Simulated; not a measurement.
Neutral dubnium, 105 electrons, occupied as [Rn] 5f14 6d3 7s2 (the NIST ground configuration). All-electron calculation, Dirac Kohn-Sham, BLYP, spin-unpolarised, spherical densities, point nucleus; open shells fill j = l - 1/2 first. Program: a radial shooting solver on a logarithmic mesh with Libxc functionals.

Normalised radial functions P(r) = r R(r) (large component), r in bohr:

r	6p1/2	6d3/2
0.0004769	0.0157	0.0000
0.0007831	0.0225	0.0000
0.001276	0.0326	0.0001
0.002095	0.0487	0.0002
0.003413	0.0737	0.0006
0.005604	0.1125	0.0018
0.009203	0.1653	0.0055
0.01499	0.2128	0.0161
0.02462	0.1928	0.0438
0.04043	0.0071	0.0977
0.06586	-0.2645	0.1455
0.1082	-0.1433	0.0662
0.1762	0.3797	-0.1579
0.2893	-0.0372	-0.0976
0.4751	-0.5462	0.2794
0.774	0.6189	0.0428
1.271	1.0113	-0.5496
2.087	0.3383	-0.6610
3.4	0.0312	-0.4071
5.583	0.0005	-0.1451
9.096	0.0000	-0.0257
14.94	0.0000	-0.0015

6p1/2: eigenvalue -53.745 eV, 4 radial nodes at r = 0.0409, 0.123, 0.284, 0.621 bohr, <r> = 1.22 bohr, 90 % of the charge inside 1.76 bohr. 6d3/2: eigenvalue -3.066 eV, 3 radial nodes at r = 0.126, 0.328, 0.801 bohr, <r> = 2.48 bohr, 90 % of the charge inside 4.00 bohr.

Run time: the run behind this needed 0.28 s on one thread (processor not recorded).
